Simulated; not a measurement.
`C[B](F)[SbH][Cl]` + `C[SeH]` → `C[Se]B(C)F` + `[Cl][SbH2]` at 700 K and 1 bar (cleavage of the B–Sb bond).

Calculated with an electronic-structure code (gas phase, PBE0-D4/def2-TZVP geometries, no zero-point term in ΔE). CCSD(T)/CBS adds triple-zeta CCSD(T) − MP2 to the extrapolated MP2 energy (def2 sets, frozen cores). def2 core potentials past Kr. For Sb, Se outer-core shells are correlated without core-valence functions, which leaves a few kJ/mol of doubt a bond. Scalar relativity is left out up to krypton. Each species was taken in one conformer, which may not be the lowest.

```
           species  CCSD(T)/CBS energy (Eh)  H − E (kJ/mol)  S (J/(mol·K))
`C[B](F)[SbH][Cl]`               -864.93191           211.1          501.4
          `C[SeH]`              -2441.15625           157.6          325.3
      `C[Se]B(C)F`              -2605.10413           293.4          487.5
      `[Cl][SbH2]`               -701.00845            74.0          329.0
```

H − E and S are ideal-gas, rigid-rotor, harmonic terms from PBE0-D4/def2-TZVP, for one conformer and one mirror image of each species. 1 Eh = 2625.50 kJ/mol, R = 8.31446 J/(mol·K).

Task: By hand: ΔE, ΔH, ΔS and ΔG.

Result: ΔE = (-2605.10413) + (-701.00845) − (-864.93191) − (-2441.15625) = -0.02442 Eh = -64.1 kJ/mol. Δ(H − E) = 293.4 + 74.0 − 211.1 − 157.6 = -1.3, so ΔH = -65.4 kJ/mol. ΔS = 487.5 + 329.0 − 501.4 − 325.3 = -10.2 J/(mol·K). ΔG = -65.4 − 700 × (-10.2)/1000 = -58.3 kJ/mol.

Task: By hand: the equilibrium constant, and the temperature at which ΔG would vanish if ΔH and ΔS stayed fixed.

Result: log₁₀ K = −ΔG/(RT ln 10) = 4.4. ΔG = 0 at ΔH/ΔS = 6412 K, far beyond where these terms or the molecules hold.

The number of gas molecules stays the same, so ΔS is small and ΔH decides. A doubt of 5 kJ/mol in ΔE shifts log₁₀ K by 0.4 here. Other conformers and mirror images would add mixing entropy, several J/(mol·K) or more a flexible species. Modes under 60 cm⁻¹, often nearly free rotors, make the harmonic entropy too high. These are equilibria of isolated gas molecules and say nothing of rates. Largest T1 diagnostic: 0.013 (customary marks: 0.02 for closed shells, 0.045 for open ones).

Wall times of runs on species here (4 to 11 atoms): PBE0-D4/def2-TZVP relaxation (4 runs), 7 s to 3.2 min each; PBE0-D4/def2-TZVP vibrational analysis (4 runs), 16 s to 5.4 min each. They ran on 2 to 4 threads (processor not recorded). The program was a development build.
